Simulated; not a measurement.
Question: Md84+, configuration [Ne] 3s2 3p5. All-electron calculation, Dirac Kohn-Sham, PBE, spin-unpolarised, spherical densities, finite nucleus; open shells fill j = l - 1/2 first; Fermi nuclear charge, rms radius 5.89 fm (estimated from 0.836 A^(1/3) + 0.57 fm). Program: a radial shooting solver on a logarithmic mesh with Libxc functionals. Some entries of the table are withheld. Estimate them.

orbital,occ.,eigenvalue (Ry),<r^2> (bohr^2)
1s1/2,2,-11308.91,0.0001989
2s1/2,2,(1),(2)
2p1/2,2,-2594.677,0.001900
2p3/2,4,-2134.650,0.003007
3s1/2,2,-1046.669,0.01676
3p1/2,2,-1024.634,0.01467
3p3/2,3,-900.3149,0.01931

Answer: 
(1) 2s1/2 eigenvalue (Ry): -2652.603
(2) 2s1/2 <r^2> (bohr^2): 0.002835

Time and hardware: the calculation behind this took 0.05 s on one thread (processor not recorded).
